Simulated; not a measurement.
Q: The mean radii <r> (bohr) of the occupied orbitals of an atom or ion are listed with their occupations. All-electron calculation, scalar-relativistic Kohn-Sham, LDA (Slater exchange, Perdew-Wang correlation), spin-polarised, spherical densities, finite nucleus; Fermi nuclear charge, rms radius of each element as measured or else 0.836 A^(1/3) + 0.57 fm. Program: a radial shooting solver on a logarithmic mesh with Libxc functionals.

| orbital | occ. | <r> |
|---|---|---|
| 1s up | 1 | 0.01052 |
| 1s down | 1 | 0.01052 |
| 2s up | 1 | 0.04411 |
| 2s down | 1 | 0.04411 |
| 2p up | 3 | 0.04359 |
| 2p down | 3 | 0.04359 |
| 3s up | 1 | 0.1147 |
| 3s down | 1 | 0.1147 |
| 3p up | 3 | 0.1232 |
| 3p down | 3 | 0.1232 |
| 3d up | 5 | 0.1133 |
| 3d down | 5 | 0.1133 |
| 4s up | 1 | 0.2451 |
| 4s down | 1 | 0.2451 |
| 4p up | 3 | 0.2722 |
| 4p down | 3 | 0.2721 |
| 4d up | 5 | 0.2809 |
| 4d down | 5 | 0.2809 |
| 4f up | 7 | 0.2680 |
| 4f down | 7 | 0.2680 |
| 5s up | 1 | 0.4871 |
| 5s down | 1 | 0.4871 |
| 5p up | 3 | 0.5600 |
| 5p down | 3 | 0.5599 |
| 5d up | 5 | 0.6370 |
| 5d down | 5 | 0.6367 |
| 6s up | 1 | 1.025 |
| 6s down | 1 | 1.020 |
| 6p up | 3 | 1.285 |
| 6p down | 3 | 1.277 |
| 5f up | 7 | 0.8021 |
| 5f down | 7 | 0.7976 |
| 7s up | 1 | 2.452 |
| 6d up | 4 | 1.853 |
| 7s down | 1 | 2.509 |
| 6f up | 1 | 7.363 |

Name the element and its charge. Open shells, if any, are filled with parallel spins first.

A: Z = 108, hassium, charge +1: Hs+ in [Rn] 5f14 6d4 7s2 6f1. The 1s radius gives Z: for a bare nucleus <r> = (2 gamma + 1)/(2Z) with gamma = sqrt(1 - (Z/c)^2), 0.01033 bohr for Z = 108, and screening makes it slightly larger (0.01052 here). The occupations add up to 107, and the charge is Z minus that.

Time and hardware: the calculation behind this took 0.44 s on one thread (processor not recorded).
